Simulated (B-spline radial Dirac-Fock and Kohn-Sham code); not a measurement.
## X-ray scattering factor of Mo⁺

System: Mo⁺ in the configuration [Kr] 4d5, inside a Watson sphere of charge -1 and radius 2.7 Å (a model of the Madelung potential; inside it an electron's potential energy is raised by 5.3 eV).

Input file task.json (cfg lists n, l and occupation; rrms is the nuclear radius in fm):

```json
{"items": [{
  "Z": 42,
  "q": 1,
  "cfg": [[1, 0, 2], [2, 0, 2], [2, 1, 6], [3, 0, 2], [3, 1, 6], [3, 2, 10], [4, 0, 2], [4, 1, 6], [4, 2, 5]],
  "A": 98,
  "rrms": 4.4091,
  "watson": [-1, 2.7],
  "do": ["scatter"],
  "s": [0.0, 0.1, 0.12, 0.14, 0.17, 0.2, 0.24, 0.29, 0.35, 0.42, 0.5, 0.6, 0.72, 0.86, 1.03, 1.24, 1.49, 1.78, 2.13, 2.56, 3.07, 3.68, 4.41],
  "pz": [0, 0.1, 0.15, 0.21, 0.31, 0.46, 0.67, 0.98, 1.4, 2.1, 3.0, 4.5, 6.5, 9.5, 14.0, 20.0, 30.0, 43.0, 64.0, 93.0, 140.0],
  "hv_scatter": [1000, 2000, 8047.8, 17479.3, 20000, 30000, 500000, 1000000]
}]}
```

Command: `python xray_run.py task.json out`

Calculated with a radial finite-basis atomic code, using relativistic Hartree-Fock (Dirac-Fock) wave functions, averaged over the configuration. f₀ is the Fourier transform of the spherical electron density, S the Waller-Hartree incoherent function, and s = sin θ/λ.

```
s (Å⁻¹)      f₀       S
      0  41.000   0.000
    0.1  38.464   2.784
   0.12  37.515   3.659
   0.14  36.496   4.524
   0.17  34.900   5.763
    0.2  33.291   6.924
   0.24  31.217   8.372
   0.29  28.836  10.076
   0.35  26.355  12.006
   0.42  23.967  14.094
    0.5  21.781  16.213
    0.6  19.593  18.428
   0.72  17.387  20.571
   0.86  15.076  22.647
   1.03  12.550  24.830
   1.24   9.998  27.145
   1.49   7.894  29.412
   1.78   6.467  31.470
   2.13   5.518  33.329
   2.56   4.724  34.998
   3.07   3.873  36.429
   3.68   2.969  37.611
   4.41   2.177  38.512
```

f₀ starts at the number of electrons, 41, and has fallen to half at s ≈ 0.56 Å⁻¹. The sum of ⟨r²⟩ over the electrons is 38.73 bohr².
